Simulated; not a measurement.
Singlet and triplet states: GeXY, Y = chloro. All species are isolated molecules in the gas phase. Strings in code marks are SMILES.

Quantity: adiabatic spin-state energy, in eV. Coupled cluster starts from unrestricted HF for open shells and from restricted HF for singlets.

Starting species: `N#[C][Ge][Cl]` (neutral, multiplicity 1). Species formed or compared: `N#[C][Ge][Cl]`: multiplicity 3 minus multiplicity 1 (neutral, multiplicity 3), with this geometry (Å):

```xyz
4

N     -2.0510    -0.3160     0.1234
C     -0.9831     0.0705    -0.1112
Ge     0.7188     0.8199    -0.4811
Cl     2.3152    -0.5744    -0.8921
```

Give the adiabatic spin-state energy at the level frozen-core CCSD(T)/cc-pVDZ // B3LYP-D3(BJ)/def2-TZVP.

2.04 eV.
